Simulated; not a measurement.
Geometry optimisation, DFT PBE, scalar-relativistic, plane waves, PAW.

Input file:

```yaml
crystal:
  lattice:
    - [5.784133, 0.0, 0.0]
    - [2.892067, 5.009207, 0.0]
    - [0.0, 0.0, 16.722725]
  atoms:
    - { symbol: Ag, position: [0.1666667, 0.1666667, 0.0597989] }
    - { symbol: Ag, position: [0.6666667, 0.1666667, 0.0597989] }
    - { symbol: Ag, position: [0.1666667, 0.6666667, 0.0597989] }
    - { symbol: Ag, position: [0.6666667, 0.6666667, 0.0597989] }
    - { symbol: Ag, position: [-0.1666667, 0.3333333, 0.2010057] }
    - { symbol: Ag, position: [0.3333333, 0.3333333, 0.2010057] }
    - { symbol: Ag, position: [-0.1666667, 0.8333333, 0.2010057] }
    - { symbol: Ag, position: [0.3333333, 0.8333333, 0.2010057] }
    - { symbol: Ag, position: [0.0, 0.0, 0.3422125] }
    - { symbol: Ag, position: [0.5, 0.0, 0.3422125] }
    - { symbol: Ag, position: [0.0, 0.5, 0.3422125] }
    - { symbol: Ag, position: [0.5, 0.5, 0.3422125] }
    - { symbol: "N", position: [0.1670089, 0.1291363, 0.4402826] }
basis:
  ecutwfc: 420.0
kpoints:
  mp_grid: { grid: [3, 3, 1] }
hamiltonian:
  xc: pbe
  pseudopotentials: { kind: paw, paw: { folder: soft_1 } }
scf:
  occupations: { method: fermi_dirac, width: 0.05 }
  lower_state_search: "off"
relax:
  f_tol: 0.03
  max_steps: 60
  adjacent_minimum: "off"
  constraints: [{ sites: [0, 1, 2, 3] }]
output:
  write_density: true
  write_potential: true
  elf: true
  volumetric_format: npy
```

Launched with:

```bash
$ dft run input.yaml --threads 4 --pin off --max-ram 10240MiB --backend cpu --events-out ev --progress --plain --runs-dir out
```

Where does it end, and by what steps?

It converged. Limits of this set-up: thin slab, slab without dipole correction, odd electron count without spin, open-shell adsorbate without spin. After 4 steps the energy has fallen by 0.821 eV; N13 moved furthest, 0.42 Å.

```csv
step,energy less start (eV),largest force component (eV/Å),accepted
0,0.0000,2.619,yes
1,-0.5630,1.611,yes
2,-0.7865,0.519,yes
3,-0.8190,0.067,yes
4,-0.8208,0.017,yes
```

```xyz
13
Lattice="5.7841 0.0000 0.0000 2.8921 5.0092 0.0000 0.0000 0.0000 16.7227" Properties=species:S:1:pos:R:3
Ag 1.446 0.835 1.000
Ag 4.338 0.835 1.000
Ag 2.892 3.339 1.000
Ag 5.784 3.339 1.000
Ag -0.006 1.670 3.440
Ag 2.895 1.669 3.441
Ag 1.445 4.171 3.494
Ag 4.337 4.166 3.440
Ag -0.050 -0.032 5.874
Ag 2.938 -0.031 5.874
Ag 1.444 2.556 5.875
Ag 4.336 2.501 5.797
N 1.444 0.830 7.002
```

Time of the run: 29 s on 4 threads of Intel(R) Xeon(R) Platinum 8488C (Sapphire Rapids) (shared host), peak memory 1.8 GiB.
